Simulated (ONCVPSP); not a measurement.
Pd: ONCV pseudisation with PBE, scalar-relativistic reference atom.

| Item | Value |
| --- | --- |
| Element | palladium |
| Generator | ONCVPSP 4.0.1 |
| Type | optimised norm-conserving Vanderbilt (ONCV) |
| Functional | PBE |
| Relativity | scalar-relativistic |
| Frozen core | [Ar] 3d10 |
| Valence charge | 18 |
| Reference configuration | 4s2 4p6 4d7 (charge +3) |
| Partial waves | 4s: rc 1.35 bohr, ncon 5, nbas 9, qcut 6.7 1/bohr, 3 projectors, debl 2.9 Ha; 4p: rc 1.65 bohr, ncon 3, nbas 7, qcut 9.5 1/bohr, 3 projectors, debl 2.7 Ha; 4d: rc 1.80 bohr, ncon 4, nbas 9, qcut 6.8 1/bohr, 2 projectors, debl 4 Ha |
| Local potential | polynomial inside 1.00 bohr (lpopt 3, dvloc0 0 Ha) |
| Core correction | Teter function, fcfact 2.25, rcfact 1.75 |

In the s channel the program set the typed energies aside and used -4.633, 0.250, 3.150 Ha. In the p channel the program set the typed energies aside and used -3.360, 0.250, 2.950 Ha.

All-electron outer shells of the reference configuration (PBE, scalar-relativistic, ld1.x):

| shell | level (eV) | outermost node (bohr) | outermost maximum (bohr) |
| --- | --- | --- | --- |
| 4s | -126.08 | 0.45 | 0.85 |
| 4p | -91.44 | 0.46 | 0.90 |
| 4d | -41.64 | 0.45 | 1.06 |

(1) Estimate the cutoffs (Ha) at which the residual kinetic energy of the hardest occupied pseudo-wave falls to 1 and 0.1 mHa per electron.

(2) Does the potential have ghost states?

(3) Which valence shell sets the plane-wave cutoff?

Answers

(1) 91 Ha and 123 Ha.

(2) No bound ghost flagged; GHOST(+) flags only above 600 eV.

(3) 4s: 91 Ha for 1 mHa per electron, against 21 Ha for 4d.

Its largest configuration-test error is -235 meV (4s1 4p6 4d10). 1 of 4 tests not solved or not reliable.

The ONCVPSP run behind this took 7.3 s on one thread (processor not recorded).
